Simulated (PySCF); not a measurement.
H4AlClO (SMILES O.[AlH2][Cl]), singlet, geometry from GFN2-xTB (such geometries of metal compounds can be far from the true shape); PBE0/def2-SVP, polarisability by finite fields run with PySCF.

The PySCF input:
```python
from pyscf import gto, scf, dft

mol = gto.M(
    atom='''
Al    0.81485067   -0.13016416    0.08285392
H     1.40248953   -0.75450215    1.37717782
H     1.83045936    0.46105603   -0.93208541
Cl   -0.95935202   -0.85593118   -0.62442517
O     0.26767205    1.55717506    0.86204009
H    -0.60344978    1.96362301    0.93883869
H     0.94505014    2.11538676    1.25787509
''',
    basis='def2-svp',
    verbose=4,
)

mf = dft.RKS(mol)
mf.xc = 'pbe0'
mf.conv_tol = 1e-11
mf.kernel()
h0, z, done = mf.get_hcore(), mol.intor('int1e_r')[2], []
def energy(F):
    f = mf.copy()
    f.scf_summary = {}
    f.get_hcore = lambda *a: h0 + F * z
    e = f.kernel(mf.make_rdm1())
    done.append(f.converged)
    return e
F = 0.05
alpha = -(energy(F) + energy(-F) - 2 * mf.e_tot) / F**2
print('alpha_zz =', alpha)
```

### Question
Write the output that PySCF gives for this input, abridged.

### Answer

```
PySCF version 2.14.0

[INPUT] verbose = 4
[INPUT] num. atoms = 7
[INPUT] num. electrons = 42
[INPUT] charge = 0
[INPUT] spin (= nelec alpha-beta = 2S) = 0
[INPUT] symmetry False subgroup None
[INPUT] Mole.unit = angstrom
[INPUT] Symbol           X                Y                Z      unit          X                Y                Z       unit  Magmom
[...]
nuclear repulsion = 147.146220304517
number of shells = 34
number of NR pGTOs = 124
number of NR cGTOs = 70
basis = def2-svp
ecp = {}

******** <class 'pyscf.dft.rks.RKS'> ********
method = RKS
initial guess = minao
damping factor = 0
level_shift factor = 0
DIIS = <class 'pyscf.scf.diis.CDIIS'>
diis_start_cycle = 1
diis_space = 8
diis_damp = 0
SCF conv_tol = 1e-11
SCF conv_tol_grad = None
SCF max_cycles = 50
direct_scf = True
direct_scf_tol = 1e-13
XC library pyscf.dft.libxc version 7.1.2
    S. Lehtola, C. Steigemann, M. J. T. Oliveira, and M. A. L. Marques,  SoftwareX 7, 1–5 (2018)
XC functionals = pbe0
    C. Adamo and V. Barone,  J. Chem. Phys. 110, 6158 (1999)
    M. Ernzerhof and G. E. Scuseria,  J. Chem. Phys. 110, 5029 (1999)
radial grids:
    Treutler-Ahlrichs [JCP 102, 346 (1995); DOI:10.1063/1.469408] (M4) radial grids

becke partition: Becke, JCP 88, 2547 (1988); DOI:10.1063/1.454033
pruning grids: <function nwchem_prune>
grids dens level: 3
symmetrized grids: False
atomic radii adjust function: <function treutler_atomic_radii_adjust>
small_rho_cutoff = 0
Set gradient conv threshold to 3.16228e-06
Initial guess from minao.
tot grids = 91376
init E= -779.734751308457
[...]
cycle= 1 E= -779.643610876433  delta_E= 0.0911  |g|= 0.527  |ddm|=  2.3
[...]
cycle= 2 E= -779.635259894092  delta_E= 0.00835  |g|= 0.598  |ddm|= 0.855
[...]
cycle= 3 E= -779.700153484058  delta_E= -0.0649  |g|= 0.0593  |ddm|= 0.436
[...]
cycle= 4 E= -779.700855374717  delta_E= -0.000702  |g|= 0.0152  |ddm|= 0.0687
[...]
cycle= 5 E= -779.700912064875  delta_E= -5.67e-05  |g|= 0.00277  |ddm|= 0.023
[...]
cycle= 6 E= -779.700914336045  delta_E= -2.27e-06  |g|= 0.000564  |ddm|= 0.00433
[...]
cycle= 7 E= -779.700914425874  delta_E= -8.98e-08  |g|= 0.000101  |ddm|= 0.000704
[...]
cycle= 8 E= -779.700914428778  delta_E= -2.9e-09  |g|= 1.07e-05  |ddm|= 0.00013
[...]
cycle= 9 E= -779.700914428811  delta_E= -3.3e-11  |g|= 1.7e-06  |ddm|= 1.29e-05
[...]
cycle= 10 E= -779.700914428809  delta_E= 2.39e-12  |g|= 3.33e-07  |ddm|= 2.26e-06
[...]
Extra cycle  E= -779.700914428809  delta_E= -6.82e-13  |g|= 2.05e-07  |ddm|= 4.78e-07
[...]
converged SCF energy = -779.700914428809
[...]
[...]
cycle= 7 E= -779.792763607926  delta_E= -1.02e-08  |g|= 1.92e-05  |ddm|= 0.000282
[...]
cycle= 8 E= -779.792763608046  delta_E= -1.2e-10  |g|= 2.03e-06  |ddm|= 3.71e-05
[...]
cycle= 9 E= -779.792763608048  delta_E= -1.59e-12  |g|= 4.56e-07  |ddm|= 6.52e-06
[...]
Extra cycle  E= -779.792763608051  delta_E= -3.75e-12  |g|= 3.04e-07  |ddm|= 1.05e-06
converged SCF energy = -779.792763608051

******** <class 'pyscf.dft.rks.RKS'> ********
method = RKS
initial guess = minao
damping factor = 0
level_shift factor = 0
DIIS = <class 'pyscf.scf.diis.CDIIS'>
diis_start_cycle = 1
diis_space = 8
diis_damp = 0
SCF conv_tol = 1e-11
SCF conv_tol_grad = None
SCF max_cycles = 50
direct_scf = True
direct_scf_tol = 1e-13
XC library pyscf.dft.libxc version 7.1.2
    S. Lehtola, C. Steigemann, M. J. T. Oliveira, and M. A. L. Marques,  SoftwareX 7, 1–5 (2018)
XC functionals = pbe0
    C. Adamo and V. Barone,  J. Chem. Phys. 110, 6158 (1999)
    M. Ernzerhof and G. E. Scuseria,  J. Chem. Phys. 110, 5029 (1999)
radial grids:
    Treutler-Ahlrichs [JCP 102, 346 (1995); DOI:10.1063/1.469408] (M4) radial grids

becke partition: Becke, JCP 88, 2547 (1988); DOI:10.1063/1.454033
pruning grids: <function nwchem_prune>
grids dens level: 3
symmetrized grids: False
atomic radii adjust function: <function treutler_atomic_radii_adjust>
small_rho_cutoff = 0
Set gradient conv threshold to 3.16228e-06
init E= -779.651094098639
[...]
cycle= 1 E= -779.685866033367  delta_E= -0.0348  |g|= 0.158  |ddm|= 1.28
[...]
cycle= 2 E= -779.689212932402  delta_E= -0.00335  |g|= 0.135  |ddm|= 0.551
[...]
cycle= 3 E= -779.694829294146  delta_E= -0.00562  |g|= 0.0183  |ddm|= 0.236
[...]
cycle= 4 E= -779.694922572025  delta_E= -9.33e-05  |g|= 0.00402  |ddm|= 0.0301
[...]
cycle= 5 E= -779.694926153211  delta_E= -3.58e-06  |g|= 0.00161  |ddm|= 0.00489
[...]
cycle= 6 E= -779.694926643799  delta_E= -4.91e-07  |g|= 0.000323  |ddm|= 0.00159
[...]
cycle= 7 E= -779.694926671258  delta_E= -2.75e-08  |g|= 3.3e-05  |ddm|= 0.000473
[...]
cycle= 8 E= -779.694926671791  delta_E= -5.33e-10  |g|= 4.89e-06  |ddm|= 0.000101
[...]
cycle= 9 E= -779.694926671812  delta_E= -2.11e-11  |g|= 1.64e-06  |ddm|= 2.5e-05
[...]
cycle= 10 E= -779.694926671812  delta_E=    0  |g|= 4.47e-07  |ddm|= 5.44e-06
[...]
Extra cycle  E= -779.694926671817  delta_E= -4.77e-12  |g|= 2.72e-07  |ddm|= 1.63e-06
converged SCF energy = -779.694926671817
alpha_zz = 34.34456889972352
```
